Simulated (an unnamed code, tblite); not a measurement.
Removing and adding an electron: Ru(C5H4Me)(CO)2(OH) (C8H8O3Ru). The state is a singlet with charge 0. Geometry: r2SCAN-D4/def2-SVP. The unnamed code, gas phase; energy differences of separate SCF runs; the oxidised species was run as a doublet alone; the reduced species was run as a doublet alone.

```xyz
20

Ru   -0.868    0.322    0.357
C     1.106   -0.517   -0.478
C     1.409   -1.962   -0.717
C     0.595    0.417   -1.427
C     0.506    1.708   -0.835
C     0.974    1.587    0.523
C     1.339    0.227    0.742
H     1.312   -2.549    0.207
H     2.440   -2.089   -1.089
H     0.725   -2.386   -1.466
H     0.226    0.155   -2.420
H     0.150    2.616   -1.319
H     1.058    2.399    1.247
H     1.753   -0.184    1.664
C    -2.009    1.524    1.177
O    -2.656    2.319    1.713
C    -1.316   -1.021    1.542
O    -1.511   -1.868    2.306
O    -2.187   -0.258   -1.066
H    -3.045   -0.441   -0.662
```

In the def2 sets Ru takes a core potential; there is no spin–orbit coupling. The xTB rows come from tblite.

```tsv
level	−HOMO (eV)	vertical IE (eV)	−LUMO (eV)	vertical EA (eV)	HOMO–LUMO gap (eV)	IE − EA (eV)	remarks
GFN1-xTB	11.18	13.83	8.53	5.84	2.65	7.99	–
GFN2-xTB	9.91	12.58	7.50	4.77	2.41	7.81	–
PBE-D4/def2-TZVP	4.61	7.33	2.17	-0.15	2.44	7.49	HOMO above zero (-1 doublet)
r2SCAN-D4/def2-TZVP	4.83	7.38	2.01	-0.23	2.83	7.60	HOMO above zero (-1 doublet)
PBE0-D4/def2-TZVP	5.91	7.50	1.11	-0.22	4.80	7.72	HOMO above zero (-1 doublet)
```

   A HOMO above zero means that the electron is unbound at that level or that self-interaction error raises the level; the energy of removing that electron tells which. Raw xTB energy differences between charge states are shifted by several eV; the methods need an empirical correction for them. Sets without diffuse functions give affinities that are too small. A negative affinity means that the extra electron isn't bound; its size then hangs on the basis.

Wall time of the runs with 20 atoms in the input: PBE-D4/def2-TZVP single point in the unnamed code (3 runs), 9.5 to 35 s each on 4 threads; r2SCAN-D4/def2-TZVP single point in the unnamed code (3 runs), 19 to 55 s each on 4 threads; PBE0-D4/def2-TZVP single point in the unnamed code (3 runs), 20 to 69 s each on 4 threads. They ran on Arm Neoverse V2. The times give a sense of scale, and aren't a controlled comparison. The hosts were shared, so the times are rough. The unnamed code was a development build.
